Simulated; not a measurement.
A structure relaxed at r2SCAN-D4/def2-SVPD, charge -1, doublet:

```
atom   x (Å)   y (Å)   z (Å)
 Si1  -1.677  -0.048  -1.059
 Si2   1.101   1.525   1.226
 Si3  -0.912  -1.972  -2.179
 Si4  -1.545   0.278   1.462
  C5   1.136  -0.243  -0.626
  C6  -0.160   0.912   2.299
  C7   0.082  -0.796  -1.262
  C8   1.975   0.344   0.140
```

Task: Give its formula.

Result: Si₄C₄⁻.

Task: Summarise the bond lengths by kind (pairs closer than 1.2 times the sum of covalent radii, bridged metal pairs left out).

Result: 5 × C–Si 1.74 to 1.92 Å; 2 × Si–Si 2.35 to 2.55 Å; 2 × C–C 1.28 to 1.35 Å.

The relaxation made no stability test and no search for a lower SCF solution. The structure comes from a short search, and lower isomers may exist.

Run time: the r2SCAN-D4/def2-SVPD relaxation behind this (8 atoms in its input) took 2.7 min of wall time on 4 threads of Arm Neoverse V2. The host was shared, and the program was a development build.
